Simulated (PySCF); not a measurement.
Molecule: `C1C(C(OC)=O)C1`, C₅H₈O₂.

Structure with atom numbers: `[CH3:1][O:2][C:3](=[O:4])[CH:5]1[CH2:6][CH2:7]1` (H(Xn): hydrogen on atom n). Ha(C6), Ha(C7) are cis to C3 on the ring; Hb(C6), Hb(C7) are trans to C3 on the ring.

Geometry PBE0-D3(BJ)/def2-SVP throughout; GIAO in PySCF 2.14, gas phase, one conformer, non-relativistic; equivalent atoms averaged; basis pcSseg-1.

For orientation, WP04 gives these shifts δ (against TMS, H2O at the same level): C3 181.9, C1 55.0, C6/C7 13.3, O4 384.8, O2 190.9, H(C1) 3.55, H(C5) 1.45, Ha(C6)/Ha(C7) 1.08, Hb(C6)/Hb(C7) 0.80 ppm.

A run gave: C3 169.6, C1 51.9, C6/C7 10.9, O4 362.0, O2 193.0, H(C1) 3.63, H(C5) 1.35, Ha(C6)/Ha(C7) 0.87, Hb(C6)/Hb(C7) 0.72 ppm (shifts δ (against TMS, H2O at the same level)).

**Question.** Which functional was used in that run?
A. PBE0
B. KT2
C. LDA
D. B97-2
E. OPBE

**Answer.** B. O4 tells them apart best: KT2 gives 362.0, B97-2 gives 382.6, LDA gives 403.3, PBE0 gives 393.8, OPBE gives 373.7 ppm.

Cost: 6 timed runs behind this (inputs of 15 atoms) needed 14 to 25 s of wall time each (median 16 s), on one thread (processor not recorded). Of these: B97-2/pcSseg-1 NMR shielding, 14 s; OPBE/pcSseg-1 NMR shielding, 25 s. Each time covers all that its run computed.
